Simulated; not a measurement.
Starting geometry of a relaxation: Ti(OH)4 (intended: bonds 4 H–O, 4 O–Ti), bond O4-H5 stretched by 1.4 A.

```xyz
9

Ti     0.0099    -0.2172    -0.1326
O      1.3524    -0.5010    -1.1750
H      2.2828    -0.3053    -1.2981
O      0.4939    -0.0760     1.5193
H      0.6469     1.8430     2.8877
O     -0.7377     1.2966    -0.5592
H     -1.2760     1.4276    -1.3463
O     -1.1856    -1.4709    -0.2973
H     -1.5867    -1.9969     0.4016
```
Charge 0, spin multiplicity 3.

Task: Describe the outcome of relaxing it with PBE0/def2-TZVP, unrestricted.

Result: After 80 energy evaluations the energy has fallen by 0.61 eV and it ends as a complex of H3O4Ti + H (closest contact H3···H5 3.2 Å). The end point (C1): not converged to a minimum (a soft mode at 23i cm⁻¹ is left).

Final geometry:
```xyz
9

Ti    -0.1894    -0.3274    -0.0419
O      1.5730    -0.4450    -0.3829
H      2.2523     0.2293    -0.4383
O     -0.3411    -0.4937     1.7798
H      1.8826     2.2833     1.9731
O     -0.9080     1.2665    -0.4384
H     -1.6333     1.5503    -0.9964
O     -1.0602    -1.6567    -0.8757
H     -1.5760    -2.4067    -0.5792
```

Another start of this set ends 1.68 eV lower at this level (the intended structure, bonds 4 H–O, 4 O–Ti; C1). At the end point <S²> = 2.01. The multiplicity was held at 3; other spin states were not compared. Intact Ti(OH)4 is a d⁰ molecule with a closed-shell singlet ground state, so the intact triplet reached from the other start is an excited state. Which piece holds the spin is not read from the run. Distances between the pieces and their soft modes are only loosely converged. Bonds are judged by distance (1.2 times the sum of covalent radii, 1.32 for bridging hydrogen, 1.5 where pieces are held stiffly; atoms across a flat four-ring of two O, N, S or halogen bridges, and doubly bridged s-block atoms, are not joined).
